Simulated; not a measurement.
Rn II, 85 electrons, occupied as [Hg] 6p5.

Method: scalar-relativistic Kohn-Sham, r2SCAN, spin-unpolarised, spherical densities, finite nucleus; meta-GGA in the generalised Kohn-Sham scheme; Fermi nuclear charge, rms radius 5.6915 fm; computed with a radial shooting solver on a logarithmic mesh with Libxc functionals.

Energy parts (eV):
| part | energy |
|---|---|
| total | -640821.79 |
| kinetic | 734353.15 |
| electron-nucleus | -1606537.78 |
| Hartree | 242785.64 |
| exchange-correlation | -11422.79 |

Orbitals (lengths in bohr, moments of r in powers of bohr; r(max) is where P^2 peaks):
| orbital | occ. | eigenvalue (eV) | <1/r> | <r> | r(max) |
|---|---|---|---|---|---|
| 1s | 2 | -98678.50 | 109.2 | 0.01504 | 0.009126 |
| 2s | 2 | -18010.26 | 25.72 | 0.06324 | 0.05340 |
| 2p | 6 | -15275.44 | 22.18 | 0.05800 | 0.04490 |
| 3s | 2 | -4437.363 | 9.532 | 0.1630 | 0.1506 |
| 3p | 6 | -3660.944 | 8.514 | 0.1659 | 0.1518 |
| 3d | 10 | -2914.221 | 7.947 | 0.1506 | 0.1240 |
| 4s | 2 | -1072.894 | 4.122 | 0.3565 | 0.3374 |
| 4p | 6 | -817.6661 | 3.683 | 0.3813 | 0.3574 |
| 4d | 10 | -535.4618 | 3.318 | 0.3986 | 0.3621 |
| 4f | 14 | -228.4479 | 2.950 | 0.4073 | 0.3216 |
| 5s | 2 | -214.5376 | 1.782 | 0.7711 | 0.7209 |
| 5p | 6 | -140.1483 | 1.540 | 0.8715 | 0.8007 |
| 5d | 10 | -56.7792 | 1.223 | 1.075 | 0.9335 |
| 6s | 2 | -31.4511 | 0.7006 | 1.851 | 1.647 |
| 6p | 5 | -16.2750 | 0.5437 | 2.339 | 2.022 |

The highest occupied level is 6p at -16.275 eV. The electron density at the nucleus is 4.092e+06 e/bohr^3 (large components only). Summed over all electrons, <r^2> = 64.71 bohr^2, which gives a Langevin (diamagnetic) susceptibility term of -51.3 x 10^-6 cm^3/mol. For comparison, the ionisation energy in NIST's Atomic Spectra Database is 19.0 eV (theoretical). In exact Kohn-Sham theory the highest level is minus the ionisation energy, but local and semilocal functionals leave it too shallow, through self-interaction and a potential that decays too fast; potentials with the right tail come closer.

Beside tabulated values, note that spin-unpolarised runs miss the spin-polarisation part of the exchange energy of open shells, and scalar-relativistic runs lack spin-orbit coupling.

Time and hardware: the calculation behind this took 0.19 s of wall time on one thread (processor not recorded).
